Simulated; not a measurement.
Born–Oppenheimer molecular dynamics of C2H10OSi (14 atoms, charge 0, multiplicity 1). It starts at the highest image of a converged band. Of that band: Neighbouring images differ by up to 2.7 eV, so the band resolves the path poorly. A vibrational analysis at the climbing image gives one clearly imaginary mode, 1409i cm⁻¹: a first-order saddle point.

Computed with an electronic-structure code, RKS B3LYP-D4/def2-SVP.

| Item | Value |
| --- | --- |
| ensemble | NVE (velocity Verlet) |
| time step | 0.5 fs |
| steps asked | 200 |
| starting velocities drawn for | 100 K |
| seed | 11705 |

Frames 2.5 fs apart, positions in Å, forces in eV/Å.

Velocities at 65.0 fs (Å/ps):

```
Si 2.49 -1.95 -1.76
C 4.43 -5.97 1.92
O -4.70 0.31 -1.72
C -4.72 2.07 -8.55
H 6.03 2.31 -7.46
H 6.83 -3.99 4.40
H -4.06 57.32 124.77
H 3.09 27.03 94.74
H -12.30 20.23 -5.39
H 10.20 -2.97 -13.38
H -2.97 -2.07 -7.36
H -9.26 -3.30 -15.64
H 4.65 1.64 -13.34
H 6.56 -0.37 -5.92
```

```xyz
14
Properties=species:S:1:pos:R:3:forces:R:3 time_fs=65.0 energy_less_start_eV=-1.568 T=1111
Si 0.147 0.739 0.232 0.81 -0.60 1.38
C 1.171 -1.125 0.909 -0.82 2.46 -1.39
O -0.383 1.013 -1.338 0.20 -0.92 0.36
C -1.173 -0.006 -1.915 -0.62 0.02 -0.62
H 0.838 1.996 0.612 0.85 -0.13 -0.27
H -1.006 1.022 1.131 -0.43 -0.80 0.13
H 0.546 2.742 7.894 -0.24 -0.02 -1.46
H 0.414 2.732 7.095 0.24 0.02 1.46
H 1.318 -0.890 1.962 -0.22 -0.12 0.48
H 2.174 -1.273 0.470 -0.28 0.12 -0.24
H 0.521 -1.985 0.727 -0.07 -0.09 0.14
H -0.591 -0.942 -2.056 -0.23 0.11 0.00
H -1.516 0.355 -2.900 0.18 -0.14 -0.06
H -2.127 -0.234 -1.363 0.63 0.10 0.09
14
Properties=species:S:1:pos:R:3:forces:R:3 time_fs=67.5 energy_less_start_eV=-1.640 T=1157
Si 0.154 0.734 0.229 0.74 -0.46 1.15
C 1.181 -1.133 0.909 -0.76 2.37 -1.64
O -0.394 1.012 -1.341 0.27 -1.01 0.38
C -1.186 -0.001 -1.938 0.21 0.08 -0.78
H 0.877 1.996 0.585 0.62 -0.34 -0.27
H -1.001 0.989 1.146 -0.27 -0.71 0.05
H 0.528 2.883 8.156 -0.10 -0.08 -0.80
H 0.429 2.802 7.382 0.10 0.08 0.80
H 1.282 -0.845 1.962 -0.03 -0.37 0.19
H 2.185 -1.276 0.435 -0.68 0.17 0.23
H 0.514 -1.991 0.714 0.15 0.15 0.28
H -0.620 -0.946 -2.094 -0.08 0.16 0.08
H -1.501 0.356 -2.934 0.01 -0.04 0.05
H -2.098 -0.233 -1.373 -0.18 -0.01 0.28
14
Properties=species:S:1:pos:R:3:forces:R:3 time_fs=70.0 energy_less_start_eV=-1.707 T=1201
Si 0.163 0.728 0.228 0.60 -0.52 0.92
C 1.186 -1.130 0.902 -1.50 2.53 -0.94
O -0.404 1.007 -1.343 0.40 -1.01 0.39
C -1.198 0.005 -1.965 0.51 0.21 -0.36
H 0.952 1.976 0.543 0.26 -0.50 -0.20
H -1.012 0.914 1.163 0.05 -0.49 -0.11
H 0.505 3.024 8.389 0.17 0.45 2.04
H 0.449 2.872 7.698 -0.17 -0.45 -2.04
H 1.245 -0.822 1.973 0.18 -0.56 -0.41
H 2.161 -1.270 0.411 -0.07 0.10 0.20
H 0.514 -1.988 0.718 0.16 0.19 0.25
H -0.654 -0.941 -2.127 0.21 -0.06 0.10
H -1.485 0.355 -2.965 -0.22 0.14 0.02
H -2.079 -0.232 -1.369 -0.58 -0.03 0.15
14
Properties=species:S:1:pos:R:3:forces:R:3 time_fs=72.5 energy_less_start_eV=-1.850 T=1293
Si 0.173 0.720 0.230 0.46 -0.90 0.61
C 1.183 -1.114 0.890 -2.11 2.59 -0.71
O -0.413 0.998 -1.344 0.52 -0.95 0.39
C -1.207 0.012 -1.993 0.05 0.03 0.54
H 1.044 1.927 0.489 -0.05 -0.45 -0.06
H -1.019 0.810 1.174 0.30 -0.16 -0.22
H 0.489 3.181 8.699 -0.05 -0.43 -1.29
H 0.463 2.926 7.936 0.05 0.43 1.29
H 1.219 -0.831 1.962 0.37 -0.38 -0.25
H 2.134 -1.258 0.397 0.64 0.00 -0.02
H 0.523 -1.976 0.735 -0.05 -0.03 0.05
H -0.676 -0.939 -2.155 0.29 -0.11 0.09
H -1.482 0.362 -2.996 -0.32 0.24 0.05
H -2.089 -0.232 -1.358 -0.11 0.11 -0.48
14
Properties=species:S:1:pos:R:3:forces:R:3 time_fs=75.0 energy_less_start_eV=-2.001 T=1390
Si 0.184 0.710 0.233 0.36 -1.48 0.20
C 1.171 -1.086 0.875 -1.52 2.10 -1.41
O -0.420 0.986 -1.343 0.59 -0.84 0.43
C -1.216 0.018 -2.019 -0.07 -0.24 0.87
H 1.133 1.852 0.432 -0.20 -0.17 0.11
H -1.010 0.697 1.172 0.31 0.20 -0.18
H 0.472 3.318 8.955 0.01 -0.40 -0.91
H 0.477 3.000 8.230 -0.01 0.40 0.91
H 1.214 -0.861 1.940 0.45 0.01 0.40
H 2.138 -1.245 0.385 0.17 0.05 0.19
H 0.529 -1.965 0.755 -0.14 -0.09 -0.18
H -0.682 -0.943 -2.177 0.09 0.15 0.05
H -1.496 0.382 -3.022 -0.19 0.19 0.24
H -2.107 -0.225 -1.374 0.15 0.14 -0.74
14
Properties=species:S:1:pos:R:3:forces:R:3 time_fs=77.5 energy_less_start_eV=-2.079 T=1441
Si 0.196 0.697 0.236 0.31 -1.92 -0.28
C 1.151 -1.047 0.852 -0.65 1.22 -1.21
O -0.425 0.971 -1.341 0.62 -0.71 0.53
C -1.226 0.024 -2.041 0.32 -0.18 0.59
H 1.210 1.768 0.381 -0.23 0.18 0.24
H -0.984 0.595 1.160 0.10 0.50 0.02
H 0.455 3.441 9.174 -0.12 1.07 1.86
H 0.493 3.088 8.559 0.12 -1.07 -1.86
H 1.236 -0.891 1.936 0.31 0.22 0.15
H 2.151 -1.229 0.384 -0.53 0.15 0.34
H 0.528 -1.957 0.766 0.00 0.19 -0.32
H -0.683 -0.938 -2.196 -0.10 0.26 -0.06
H -1.521 0.414 -3.034 0.05 0.10 0.30
H -2.119 -0.211 -1.431 -0.21 -0.03 -0.30
14
Properties=species:S:1:pos:R:3:forces:R:3 time_fs=80.0 energy_less_start_eV=-2.146 T=1483
Si 0.208 0.681 0.238 0.26 -1.86 -0.70
C 1.127 -1.002 0.824 -0.17 0.31 0.02
O -0.427 0.953 -1.337 0.58 -0.60 0.64
C -1.234 0.029 -2.059 0.54 0.20 0.43
H 1.274 1.694 0.344 -0.26 0.44 0.30
H -0.951 0.523 1.150 -0.19 0.71 0.25
H 0.432 3.604 9.463 0.12 -0.71 -0.98
H 0.512 3.136 8.819 -0.12 0.71 0.98
H 1.274 -0.909 1.938 -0.07 0.36 -0.65
H 2.137 -1.204 0.401 -0.39 0.15 -0.03
H 0.527 -1.938 0.757 0.05 0.40 -0.35
H -0.689 -0.919 -2.219 -0.08 -0.01 -0.20
H -1.544 0.452 -3.030 0.25 0.10 0.05
H -2.144 -0.199 -1.504 -0.52 -0.19 0.25
14
Properties=species:S:1:pos:R:3:forces:R:3 time_fs=82.5 energy_less_start_eV=-2.146 T=1483
Si 0.221 0.660 0.239 0.02 -1.18 -0.91
C 1.103 -0.955 0.795 0.15 -0.45 0.67
O -0.427 0.932 -1.330 0.48 -0.56 0.69
C -1.239 0.035 -2.076 -0.08 0.39 0.70
H 1.322 1.645 0.324 -0.39 0.50 0.29
H -0.930 0.492 1.154 -0.29 0.82 0.30
H 0.416 3.736 9.712 0.16 -0.76 -0.87
H 0.526 3.215 9.118 -0.16 0.76 0.87
H 1.309 -0.905 1.907 -0.41 0.51 -0.60
H 2.103 -1.172 0.414 0.27 0.07 -0.59
H 0.527 -1.897 0.728 -0.17 0.19 -0.32
H -0.699 -0.901 -2.253 -0.02 -0.29 -0.28
H -1.552 0.495 -3.023 0.36 0.12 -0.19
H -2.195 -0.196 -1.566 0.08 -0.11 0.25
14
Properties=species:S:1:pos:R:3:forces:R:3 time_fs=85.0 energy_less_start_eV=-2.119 T=1467
Si 0.234 0.637 0.238 -0.60 0.10 -0.90
C 1.080 -0.911 0.770 0.96 -1.40 0.11
O -0.425 0.910 -1.321 0.35 -0.60 0.64
C -1.245 0.042 -2.089 -0.49 0.21 0.57
H 1.347 1.625 0.321 -0.53 0.43 0.23
H -0.924 0.511 1.175 -0.10 0.81 0.12
H 0.406 3.838 9.925 -0.39 1.56 1.43
H 0.534 3.323 9.455 0.39 -1.56 -1.43
H 1.320 -0.872 1.844 -0.44 0.52 0.34
H 2.081 -1.134 0.395 0.27 0.11 -0.74
H 0.518 -1.846 0.680 -0.37 -0.15 -0.20
H -0.711 -0.898 -2.304 -0.14 -0.09 -0.19
H -1.539 0.545 -3.025 0.38 0.01 -0.10
H -2.240 -0.200 -1.614 0.71 0.05 0.12
14
Properties=species:S:1:pos:R:3:forces:R:3 time_fs=87.5 energy_less_start_eV=-2.163 T=1494
Si 0.245 0.614 0.236 -1.53 1.84 -0.85
C 1.061 -0.874 0.745 1.96 -2.81 -0.43
O -0.422 0.885 -1.309 0.24 -0.66 0.48
C -1.253 0.051 -2.100 0.01 0.07 -0.05
H 1.340 1.631 0.332 -0.54 0.33 0.15
H -0.924 0.577 1.202 0.21 0.64 -0.13
H 0.381 3.999 10.191 0.23 -0.83 -0.60
H 0.557 3.373 9.737 -0.23 0.83 0.60
H 1.307 -0.808 1.799 -0.29 0.31 0.83
H 2.072 -1.090 0.334 -0.33 0.20 -0.39
H 0.488 -1.801 0.621 -0.22 -0.12 0.02
H -0.732 -0.899 -2.365 -0.25 0.25 0.01
H -1.504 0.596 -3.033 0.25 -0.14 0.12
H -2.248 -0.202 -1.653 0.49 0.09 0.25
14
Properties=species:S:1:pos:R:3:forces:R:3 time_fs=90.0 energy_less_start_eV=-2.132 T=1474
Si 0.254 0.595 0.231 -2.42 3.58 -0.78
C 1.052 -0.850 0.718 2.29 -3.77 0.36
O -0.418 0.858 -1.295 0.15 -0.68 0.17
C -1.261 0.060 -2.110 0.90 0.26 -0.49
H 1.302 1.656 0.352 -0.37 0.22 0.06
H -0.911 0.680 1.223 0.39 0.32 -0.28
H 0.366 4.126 10.435 0.33 -1.10 -0.64
H 0.570 3.457 10.042 -0.33 1.10 0.64
H 1.275 -0.728 1.796 -0.23 -0.12 -0.06
H 2.046 -1.036 0.249 -0.38 0.07 0.00
H 0.446 -1.763 0.563 0.12 0.03 0.28
H -0.766 -0.887 -2.426 -0.08 0.18 0.15
H -1.454 0.639 -3.035 -0.05 -0.14 0.13
H -2.230 -0.199 -1.677 -0.29 0.03 0.47
14
Properties=species:S:1:pos:R:3:forces:R:3 time_fs=92.5 energy_less_start_eV=-2.025 T=1406
Si 0.257 0.584 0.225 -2.76 4.59 -0.53
C 1.054 -0.846 0.693 1.59 -3.42 1.17
O -0.414 0.829 -1.281 0.04 -0.64 -0.35
C -1.264 0.071 -2.123 0.88 0.40 -0.15
H 1.242 1.695 0.375 -0.09 0.12 -0.06
H -0.877 0.803 1.228 0.30 -0.06 -0.23
H 0.364 4.208 10.650 -0.61 1.85 0.82
H 0.569 3.586 10.375 0.61 -1.85 -0.82
H 1.231 -0.654 1.792 0.03 -0.57 -0.72
H 2.001 -0.978 0.162 0.29 -0.23 0.09
H 0.409 -1.726 0.521 0.26 -0.16 0.39
H -0.805 -0.866 -2.478 0.21 -0.19 0.17
H -1.408 0.674 -3.030 -0.37 0.03 -0.04
H -2.225 -0.194 -1.675 -0.37 0.13 0.26
```

Of the whole run (100 fs, mean temperature of the second half 1378 K): The conserved energy stayed within 0.14 meV per atom of its start (net change 0.076 meV per atom), so the integration is sound. The system heated up, since it started high on the potential surface and ran downhill. A run of 0.1 ps of so small a system gives no equilibrium averages. The orbitals stay closed-shell, which can raise the energy where a bond breaks towards radicals; this wasn't checked here.

Time of the run: 7.9 min on 2 threads of Arm Neoverse V1, with other jobs on the host, peak memory 0.23 GiB.
